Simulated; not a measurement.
Geometry optimisation, UKS B3LYP-D4/def2-SVP.

input.yaml

```yaml
crystal:
  periodic: [false, false, false]
  atoms:
    - { symbol: W, position_ang: [0.033165, 0.033769, 0.522423] }
    - { symbol: H, position_ang: [-1.455207, -0.473023, 1.357864] }
    - { symbol: H, position_ang: [1.710701, 0.224392, 0.657966] }
    - { symbol: H, position_ang: [-0.906209, 1.452104, 0.052074] }
    - { symbol: H, position_ang: [-1.750726, 0.278896, 1.264839] }
    - { symbol: H, position_ang: [-0.576468, -1.556259, 0.142667] }
    - { symbol: H, position_ang: [1.170413, -0.074733, -0.785553] }
    - { symbol: C, position_ang: [0.439894, 0.003702, 2.620978] }
    - { symbol: H, position_ang: [-0.117199, -0.820142, 3.101146] }
    - { symbol: H, position_ang: [1.473089, -0.01797, 2.970897] }
    - { symbol: H, position_ang: [-0.021352, 0.949164, 2.976197] }
magnetization:
  spin_polarized: true
  initial_magnetization: 1
basis:
  gaussian: { orbitals: def2-SVP }
hamiltonian:
  xc: b3lyp
  dispersion: d4
relax:
  f_tol: 0.03
  max_steps: 50
```

Run as:

```bash
$ dft run input.yaml --threads 2 --pin off --max-ram 3072MiB --backend cpu --events-out ev --progress --plain --runs-dir out
```

Q: Where does it end, and by what steps?

A: The run converged. After 21 steps the energy has fallen by 0.722 eV; H3 moved furthest, 1.22 Å.

```csv
step,energy less start (eV),largest force component (eV/Å),accepted
0,0.0000,1.604,yes
1,-0.3008,0.645,yes
2,-0.4582,0.424,yes
3,-0.5512,0.583,yes
4,-0.6129,0.307,yes
5,-0.6512,0.379,yes
6,-0.6691,0.341,yes
7,-0.6683,0.285,no
8,-0.6899,0.130,yes
9,-0.7007,0.126,yes
10,-0.7013,0.552,yes
11,-0.7011,0.752,no
12,-0.7158,0.118,yes
13,-0.7142,0.182,no
14,-0.7185,0.069,yes
15,-0.7194,0.062,yes
16,-0.7205,0.070,yes
17,-0.7210,0.045,yes
18,-0.7214,0.037,yes
19,-0.7215,0.043,yes
20,-0.7216,0.041,yes
21,-0.7217,0.012,yes
```

```xyz
11
Properties=species:S:1:pos:R:3
W 0.080 0.066 0.666
H -1.840 -0.502 1.475
H 1.219 1.176 0.064
H -0.797 1.440 0.121
H -1.986 0.018 0.903
H -0.264 -1.406 -0.139
H 1.434 -0.487 -0.194
C 0.428 -0.084 2.727
H -0.351 -0.396 3.440
H 1.302 -0.762 2.821
H 0.775 0.937 2.996
```

Whether the end is a true minimum wasn't checked by a vibrational analysis.

The run took 85 s on 2 threads of Arm Neoverse V2, with other jobs on the host, peak memory 0.22 GiB.
